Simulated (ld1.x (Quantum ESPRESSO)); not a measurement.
## Building the TM potential for ytterbium (Yb) (PBEsol, scalar-relativistic).

Input for ld1.x (Quantum ESPRESSO) 7.5:

```
&input
   title='Yb', zed=70., rel=1, dft='PBESOL', iswitch=3,
   config='[Xe] 4f14 5d0 6s1 6p1',
   nld=4, rlderiv=3.55, eminld=-6.0, emaxld=5.0, deld=0.02
 /
 &inputp
   pseudotype=2, tm=.true., lloc=3,
   nlcc=.true.,
   file_pseudopw='Yb.UPF', file_wfcaegen='ae.wfc', file_wfcncgen='nc.wfc', file_beta='beta', file_chi='chi'
 /
4
5S  1  0   2.00   0.00  1.65  1.65  0.0
5P  2  1   6.00   0.00  1.65  1.65  0.0
5D  3  2   0.00   0.00  3.25  3.25  0.0
4F  4  3  14.00   0.00  0.85  0.85  0.0
 &test
   configts(1)='4f14 5s2 5p6 5d0 6s1 6p1'
 /
```

Command:

```bash
ld1.x < Yb.in > Yb.out
```

Output (shortened: banner, matrices, multipoles, cross overlaps and the repeated all-electron block are left out):

```
[... start of the log left out ...]

      Wfc   5S  rcut= 1.651  Using Troullier-Martins method

      Wfc   5P  rcut= 1.651  Using Troullier-Martins method

      Wfc   5D  rcut= 3.243  Using Troullier-Martins method

       Warning: n=3, l=1 expected 1 nodes, found 2
       Setting wfc to zero for this iteration
       (This warning will only be printed once per wavefunction)

     ------------------- End of pseudopotential generation -------------------

     Computing logarithmic derivative in   3.56183

       Warning: n=1, l=0 expected 0 nodes, found 1
       Setting wfc to zero for this iteration
       (This warning will only be printed once per wavefunction)

       Warning: n=4, l=3 expected 0 nodes, found 1
       Setting wfc to zero for this iteration
       (This warning will only be printed once per wavefunction)

       Warning: n=2, l=1 expected 0 nodes, found 2
       Setting wfc to zero for this iteration
       (This warning will only be printed once per wavefunction)

     [... 2 repeated lines left out ...]
       (This warning will only be printed once per wavefunction)

 %%%%%%%%%%%%%%%%%%%%%%%%%%%%%%%%%%%%%%%%%%%%%%%%%%%%%%%%%%%%%%%%%%%%%%%%%%%%%%
     Error in routine run_pseudo (1):
     Errors in PS-KS equation
 %%%%%%%%%%%%%%%%%%%%%%%%%%%%%%%%%%%%%%%%%%%%%%%%%%%%%%%%%%%%%%%%%%%%%%%%%%%%%%

     stopping ...
```

The run stopped because the pseudo-atom solver did not find the valence states with the expected number of nodes, which is the usual sign of a ghost state.

The run took about 1.3 s on one core of a shared server CPU.
